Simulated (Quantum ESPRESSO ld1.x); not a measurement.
Results of a calculation; reference values are marked as such.
Species: Pa III. Configuration: [Rn] 5f2 6d1. Level of theory: Dirac Kohn-Sham, PW91, spin-unpolarised, spherical densities, point nucleus; open shells are shared between the two j in proportion to 2j + 1 (ld1.x of Quantum ESPRESSO 7.5).

Radial electron density D(r) = 4 pi r^2 rho(r):

```
   r/bohr * D(r) (the largest magnitude, 176, reaches the edge; | marks zero)
 0.002328 |                  *
 0.002732 |                     *
 0.003206 |                         *
 0.003762 |                             *
 0.004415 |                                 *
  0.00518 |                                    *
 0.006079 |                                        *
 0.007191 |                                          *
 0.008439 |                                           *
 0.009904 |                                           *
  0.01162 |                                          *
  0.01364 |                                        *
    0.016 |                                      *
  0.01878 |                                      *
  0.02204 |                                       *
  0.02587 |                                          *
  0.03035 |                                               *
  0.03562 |                                                    *
   0.0418 |                                                      *
  0.04905 |                                                     *
  0.05756 |                                                 *
  0.06755 |                                            *
  0.07927 |                                            *
  0.09303 |                                               *
   0.1092 |                                                   *
   0.1281 |                                                    *
   0.1503 |                                             *
   0.1764 |                                    *
    0.207 |                                *
    0.243 |                                 *
   0.2851 |                                     *
   0.3346 |                                   *
   0.3926 |                           *
   0.4608 |                  *
   0.5407 |             *
   0.6345 |           *
   0.7446 |          *
   0.8738 |        *
    1.025 |     *
    1.213 |   *
    1.424 |  *
    1.671 |  *
     1.96 | *
    2.301 |*
      2.7 |*
    3.168 *
    3.718 *
    4.363 *
     5.12 *
    6.008 *
    7.051 *
    8.274 *
```

D(r) has 4 maxima, at r = 0.00900, 0.0428, 0.119, 0.297 bohr, and minima at 0.0183, 0.0756, 0.212 bohr, inside which lie 2.07, 10.93, 30.13 electrons.

The calculation behind this took 0.93 s on one thread (processor not recorded).
